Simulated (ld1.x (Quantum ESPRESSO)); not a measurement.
## Building the RRKJ potential for Pt (BLYP, scalar-relativistic).

| Property | Result |
| --- | --- |
| Element | platinum |
| Generator | ld1.x (Quantum ESPRESSO) 7.5 |
| Type | norm-conserving RRKJ (Kleinman–Bylander form) |
| Functional | BLYP |
| Relativity | scalar-relativistic |
| Frozen core | [Xe] |
| Valence charge | 24 |
| Reference configuration | 4f14 5d8 6s0 6p0 (charge +2) |
| Partial waves | 6p (bound, empty): rc 2.20 bohr; 5d (bound): rc 1.95 bohr; 4f (bound): rc 0.65 bohr; 6s (bound, empty): rc 1.65 bohr |
| Local potential | the s channel |
| Core correction | a·sin(br)/r model core inside 0.55 bohr |

All-electron outer shells of the reference configuration (BLYP, scalar-relativistic, ld1.x):

```json
{"shell": "5s", "level (eV)": "-122.74", "outermost node (bohr)": "0.49", "outermost maximum (bohr)": "0.87"}
{"shell": "4f", "level (eV)": "-91.00", "outermost node (bohr)": "–", "outermost maximum (bohr)": "0.38"}
{"shell": "5p", "level (eV)": "-76.74", "outermost node (bohr)": "0.53", "outermost maximum (bohr)": "0.98"}
{"shell": "5d", "level (eV)": "-25.78", "outermost node (bohr)": "0.57", "outermost maximum (bohr)": "1.24"}
{"shell": "6s", "level (eV)": "-22.28", "outermost node (bohr)": "1.13", "outermost maximum (bohr)": "2.21"}
{"shell": "6p", "level (eV)": "-14.56", "outermost node (bohr)": "1.33", "outermost maximum (bohr)": "2.77"}
```

Calculated quality:

```json
{
 "Largest excitation error": "-464 meV (all-electron minus pseudo) for 4f14 5d6 6s0 6p0, out of 7 test configurations"
}
```

A Bessel basis up to 400 Ry misses an occupied level by 0.20 Ry, so cutoffs and ghosts were not judged.

Generation and tests took about 1.9 s on one core of a shared server CPU.
